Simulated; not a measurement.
Mean bond length (Å) of eight silicon and germanium compounds: PBE-D3(BJ) beside PBE0-D3(BJ), computed with an electronic-structure code for isolated molecules in the bases named; differences from unrounded values. The eight are the first of their class met in an unordered collection, after screening for sound electronic states; none was chosen by its value. Each level has its own optimised geometry.

```csv
molecule,basis,PBE0-D3(BJ)
"CH11NSi3, SMILES N([SiH2]C)[SiH2][SiH3]",def2-SVP,1.501
"C2H8Si2, SMILES C(=C\[SiH3])/[SiH3]",def2-SVP,1.479
"C₃H₁₂N₂Si, SMILES CC(C)[SiH](N)N",def2-SVP,1.276
"Se(SH)(OSiH3) (H₄OSSeSi), SMILES [SiH3]O[Se]S",def2-SVP,1.644
"CH7ClOSi3, SMILES [Si@H]1(Cl)[SiH2][SiH2]CO1",def2-SVP,1.651
"FH7OSi3, SMILES O[SiH2][Si@H](F)[SiH3]",def2-SVP,1.632
"F₂H₅NSi₂, SMILES N[SiH2][SiH](F)F",def2-SVP,1.538
"CH10OSi4, SMILES [SiH3][Si@@H]1[SiH2]CO[SiH2]1",def2-SVP,1.640
```

Problem. Estimate the PBE-D3(BJ) values and say how PBE-D3(BJ) differs from PBE0-D3(BJ) over the set. (The exact figures need the calculation; the answer reports its results.)

Solution. 
| molecule | PBE-D3(BJ) | difference |
|---|---|---|
| CH11NSi3, SMILES N([SiH2]C)[SiH2][SiH3] | 1.512 | 0.010 |
| C2H8Si2, SMILES C(=C\[SiH3])/[SiH3] | 1.489 | 0.010 |
| C₃H₁₂N₂Si, SMILES CC(C)[SiH](N)N | 1.286 | 0.010 |
| Se(SH)(OSiH3) (H₄OSSeSi), SMILES [SiH3]O[Se]S | 1.662 | 0.018 |
| CH7ClOSi3, SMILES [Si@H]1(Cl)[SiH2][SiH2]CO1 | 1.663 | 0.012 |
| FH7OSi3, SMILES O[SiH2][Si@H](F)[SiH3] | 1.643 | 0.011 |
| F₂H₅NSi₂, SMILES N[SiH2][SiH](F)F | 1.551 | 0.013 |
| CH10OSi4, SMILES [SiH3][Si@@H]1[SiH2]CO[SiH2]1 | 1.651 | 0.011 |
PBE-D3(BJ) lies below PBE0-D3(BJ) in 0 and above it in 8 of the eight; the mean signed difference is 0.012 and the largest 0.018 Å.
